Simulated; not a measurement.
Consider the redistribution: `CC[Si](O)(O)OC` + `N[SiH2]F` → `CC[SiH](O)O` + `CO[SiH](N)F`.

Program: an electronic-structure code. Geometries: PBE0-D4/def2-TZVP. ΔE: electronic, gas phase. CCSD(T)/CBS adds triple-zeta CCSD(T) − MP2 to the extrapolated MP2 energy (def2 sets, frozen cores). Each species was taken in one conformer, which may not be the lowest.

| species | CCSD(T)/CBS(def2) energy (Eh) |
| --- | --- |
| `CC[Si](O)(O)OC` | -634.94749 |
| `N[SiH2]F` | -446.07709 |
| `CC[SiH](O)O` | -520.46648 |
| `CO[SiH](N)F` | -560.55584 |

Task: Work out ΔE.

Result: ΔE = (-520.46648) + (-560.55584) − (-634.94749) − (-446.07709) = 0.00226 Eh = +5.9 kJ/mol.

Largest T1 diagnostic among the species: 0.011.

In def2-TZVPP, CCSD(T) changes the Hartree–Fock value by +4.4 kJ/mol (the triples alone add +0.7 kJ/mol) and MP2 changes it by +3.8 kJ/mol. The D4 term adds +4.7 kJ/mol with B3LYP and +3.0 kJ/mol with PBE0; it sums over pairs of atoms, weighted by their polarisabilities, and B3LYP, whose exchange is more repulsive, gets the larger term.

B3LYP here is the variant with VWN-RPA as its local correlation; programs differ in this.

Wall times of runs on species here (7 to 17 atoms): PBE0-D4/def2-TZVPP single point (4 runs), 1.5 to 3.6 s each on 2 to 4 threads, plus one NVIDIA H100 GPU for one of the runs; PBE0-D4/def2-TZVP vibrational analysis (3 runs), 43 s to 3.3 min each on 2 to 4 threads. The processor wasn't recorded. Some GPUs were shared with other jobs. The program was a development build.
